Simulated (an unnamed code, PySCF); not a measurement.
This unnamed-code input computes the PBE0/def2-TZVPD energy of bent triplet BeH₂, an excited state (the ground state is a linear singlet):

Unnamed-code input:
```yaml
crystal:
  periodic: [false, false, false]
  atoms:
    - {symbol: Be, position_ang: [-0.40049805, -0.18242811, 0.08419416]}
    - {symbol: H, position_ang: [1.01339414, 0.07642723, 0.21699993]}
    - {symbol: H, position_ang: [0.58859805, 0.65328523, -0.55377658]}
basis:
  gaussian:
    orbitals: def2-TZVPD
hamiltonian:
  xc: {name: PBE0}
magnetization: {spin_polarized: true, initial_magnetization: 2}
output: {forces: true}
```

**Question.** Write the same calculation for PySCF and say what it gives.

**Answer.** 
```python
from pyscf import gto, scf, dft

mol = gto.M(
    atom='''
    Be   -0.40049805   -0.18242811    0.08419416
    H     1.01339414    0.07642723    0.21699993
    H     0.58859805    0.65328523   -0.55377658
    ''',
    basis='def2-tzvpd',
    charge=0,
    spin=2,
    verbose=4,
)

mf = dft.UKS(mol, xc='pbe0').density_fit(auxbasis='def2-universal-jkfit')
mf.grids.level = 3
mf.conv_tol = 1e-9
mf.max_cycle = 100
mf.max_memory = 1500
mf.kernel()
if not mf.converged:
    mf = mf.newton()
    mf.kernel(mf.make_rdm1())
for _ in range(2):
    mo, _, stable, _ = mf.stability(return_status=True)
    if stable:
        break
    mf.kernel(mf.make_rdm1(mo, mf.mo_occ))
mf.analyze()
```
It gives -15.75669 Eh, and the unnamed code -15.75665 Eh, a difference of 0.05 mEh, from the treatment of integrals and grids.
